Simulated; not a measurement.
Cm19+, configuration [Xe] 4f14 5d9.

Method: Dirac Kohn-Sham, LB94 model potential, spin-unpolarised, spherical densities, finite nucleus; open shells fill j = l - 1/2 first; Fermi nuclear charge, rms radius 5.8153 fm; computed with a radial shooting solver on a logarithmic mesh with Libxc functionals.

Energy parts (eV):
kinetic: 1067786.71
electron-nucleus: -2187466.81
Hartree: 283658.23
(The LB94 potential has no energy functional, so no total or exchange-correlation energy is given.)

Orbitals (lengths in bohr, moments of r in powers of bohr; r(max) is where P^2 peaks; r(90%) holds 90 % of the orbital's charge):
| orbital | occ. | eigenvalue (eV) | <1/r> | <r^4> | r(max) | r(90%) |
|---|---|---|---|---|---|---|
| 1s1/2 | 2 | -129156.1 | 132.5 | 1.552e-07 | 0.007505 | 0.0238 |
| 2s1/2 | 2 | -24876.43 | 33.86 | 0.00002055 | 0.04541 | 0.0839 |
| 2p1/2 | 2 | -24086.51 | 33.93 | 0.00001153 | 0.03193 | 0.0723 |
| 2p3/2 | 4 | -19313.31 | 23.99 | 0.00002351 | 0.04144 | 0.0866 |
| 3s1/2 | 2 | -6679.251 | 12.26 | 0.0007282 | 0.1285 | 0.204 |
| 3p1/2 | 2 | -6307.928 | 12.20 | 0.0006100 | 0.1185 | 0.195 |
| 3p3/2 | 4 | -5196.287 | 9.564 | 0.001022 | 0.1372 | 0.222 |
| 3d3/2 | 4 | -4599.540 | 9.471 | 0.0006391 | 0.1051 | 0.198 |
| 3d5/2 | 6 | -4379.373 | 8.964 | 0.0007388 | 0.1101 | 0.205 |
| 4s1/2 | 2 | -2042.364 | 5.258 | 0.01446 | 0.2853 | 0.427 |
| 4p1/2 | 2 | -1871.106 | 5.163 | 0.01448 | 0.2805 | 0.428 |
| 4p3/2 | 4 | -1575.357 | 4.256 | 0.02288 | 0.3164 | 0.480 |
| 4d3/2 | 4 | -1300.000 | 4.090 | 0.02323 | 0.3034 | 0.484 |
| 4d5/2 | 6 | -1246.136 | 3.912 | 0.02626 | 0.3135 | 0.498 |
| 4f5/2 | 6 | -884.7003 | 3.676 | 0.02521 | 0.2629 | 0.495 |
| 4f7/2 | 8 | -869.9525 | 3.609 | 0.02671 | 0.2674 | 0.502 |
| 5s1/2 | 2 | -761.1280 | 2.429 | 0.2261 | 0.5797 | 0.846 |
| 5p1/2 | 2 | -690.7284 | 2.332 | 0.2577 | 0.5920 | 0.876 |
| 5p3/2 | 4 | -611.0747 | 1.993 | 0.3920 | 0.6619 | 0.972 |
| 5d3/2 | 4 | -504.1619 | 1.819 | 0.5332 | 0.6984 | 1.05 |
| 5d5/2 | 5 | -491.1900 | 1.756 | 0.5910 | 0.7188 | 1.08 |

The highest occupied level is 5d5/2 at -491.19 eV. Summed over all electrons, <r^2> = 13.79 bohr^2, which gives a Langevin (diamagnetic) susceptibility term of -10.9 x 10^-6 cm^3/mol. For comparison, the ionisation energy in NIST's Atomic Spectra Database is 489 eV (theoretical). In exact Kohn-Sham theory the highest level is minus the ionisation energy, but local and semilocal functionals leave it too shallow, through self-interaction and a potential that decays too fast; potentials with the right tail come closer.

Beside tabulated values, note that spin-unpolarised runs miss the spin-polarisation part of the exchange energy of open shells.

The run behind this took 0.2 s of wall time on one thread (processor not recorded).
